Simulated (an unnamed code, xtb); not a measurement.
## C4H10Si2: 5 structures ranked

5 gas-phase structures of C4H10Si2, from a drawn sample of its isomers (lower ones may exist). Each was relaxed with GFN2-xTB; where two conformers were screened, the lower at r2SCAN-D4/def2-SVP is listed:

A. `C#CC[Si@@H](C)[SiH3]`, a singlet
B. `C#C[Si](C)(C)[SiH3]`, a singlet
C. `C#C[Si@@H](C)C[SiH3]`, a singlet
D. `C#C[C@@H]([SiH3])[SiH2]C`, a singlet
E. `C#CC[SiH2]C[SiH3]`, a singlet

**Question.** Make a reasoned guess at their ranking by r2SCAN-D4/def2-SVP single-point energy.

**Answer.** Calculated order at r2SCAN-D4/def2-SVP: C (0.0), B (2.4), D (50.8), E (52.5), A (53.4) kJ/mol. Less than 1 kcal/mol parts C and B; D and E; E and A, so the order within those pairs means little.

Energies above the lowest of each column, in kJ/mol; the last columns are at PBE0-D3(BJ)/def2-SVP geometries:

```tsv
structure	GFN2-xTB	HF/STO-3G	r2SCAN-D4/def2-SVP	PBE0-D3(BJ)/def2-SVP	CCSD(T)/def2-SVP + ΔMP2/def2-TZVPP
C	23.9	17.0	0.0	5.7	0.0
B	48.2	0.0	2.4	0.0	5.3
D	0.0	81.4	50.8	51.6	61.3
E	3.3	84.3	52.5	52.9	63.1
A	29.7	68.2	53.4	46.6	68.6
```

CCSD(T)/def2-SVP + ΔMP2/def2-TZVPP puts C lowest; GFN2-xTB picks D, HF/STO-3G picks B, PBE0-D3(BJ)/def2-SVP picks B. Flexible structures stand in one conformer each, not always the lowest. A keeps a small imaginary mode. The ΔMP2 step shifts differences by up to 14.0 kJ/mol, which makes them less sure. ΔMP2 is the change of the MP2 energy from the smaller to the larger basis.

Over these structures GFN2-xTB departs from r2SCAN-D4/def2-SVP by 36.5 kJ/mol on average once a common shift is removed. The r2SCAN-D4/def2-SVP energy: about 2.6 s on a shared host (unnamed code).

Hardware for the timed runs behind this: 2 threads of Intel Xeon 6975P-C (Granite Rapids). The machines were shared, and the unnamed code was a development build.
